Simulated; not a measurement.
`[OH][Zn][SH]` + BH₃ → `[BH2][Zn][OH]` + H₂S at 298.15 K and 1 bar (formal exchange of groups at a Zn–S bond).

Calculated with an electronic-structure code (gas phase, PBE0-D4/def2-TZVP geometries, no zero-point term in ΔE). CCSD(T)/CBS is the MP2 limit (def2-TZVPP, def2-QZVPP) plus CCSD(T) − MP2 in def2-TZVPP, frozen cores. This one scheme is used for every species. Scalar relativity is left out up to krypton. Each species was taken in one conformer, which may not be the lowest.

| species | CCSD(T)/CBS energy (Eh) | H − E (kJ/mol) | S (J/(mol·K)) |
| --- | --- | --- | --- |
| `[OH][Zn][SH]` | -2252.58768 | 73.9 | 307.3 |
| BH₃ | -26.55200 | 78.7 | 188.3 |
| `[BH2][Zn][OH]` | -1880.12839 | 100.8 | 301.5 |
| H₂S | -398.97279 | 49.9 | 205.7 |

H − E and S are ideal-gas, rigid-rotor, harmonic terms from PBE0-D4/def2-TZVP, for one conformer and one mirror image of each species. 1 Eh = 2625.50 kJ/mol, R = 8.31446 J/(mol·K).

**Question.** By hand: ΔE, ΔH, ΔS and ΔG.

**Answer.** ΔE = (-1880.12839) + (-398.97279) − (-2252.58768) − (-26.55200) = 0.03850 Eh = 101.1 kJ/mol. Δ(H − E) = 100.8 + 49.9 − 73.9 − 78.7 = -1.9, so ΔH = 99.2 kJ/mol. ΔS = 301.5 + 205.7 − 307.3 − 188.3 = 11.6 J/(mol·K). ΔG = 99.2 − 298.15 × (11.6)/1000 = 95.7 kJ/mol.

**Question.** By hand: the equilibrium constant, and the temperature at which ΔG would vanish if ΔH and ΔS stayed fixed.

**Answer.** log₁₀ K = −ΔG/(RT ln 10) = -16.8. ΔG = 0 at ΔH/ΔS = 8552 K, far beyond where these terms or the molecules hold.

The number of gas molecules stays the same, so ΔS is small and ΔH decides. A doubt of 5 kJ/mol in ΔE shifts log₁₀ K by 0.9 here. Other conformers and mirror images would add mixing entropy, several J/(mol·K) or more a flexible species. These are equilibria of isolated gas molecules and say nothing of rates. Largest T1 diagnostic: 0.017 (customary marks: 0.02 for closed shells, 0.045 for open ones).

Wall-clock times of runs on species here (3 to 6 atoms): CCSD(T)/def2-TZVPP single point (2 runs), 0.3 to 0.85 s each; PBE0-D4/def2-TZVPP single point (4 runs), 0.25 to 2.6 s each; CCSD(T)/def2-QZVPP single point (2 runs), 4.6 to 8 s each; PBE0-D4/def2-TZVP relaxation (4 runs), 0.6 to 36 s each; PBE0-D4/def2-TZVP vibrational analysis (4 runs), 2.9 to 62 s each. They ran on 2 threads of AMD EPYC 7R13 or Arm Neoverse V1 (where recorded). Some hosts were shared, so the times are rough. The program was a development build.
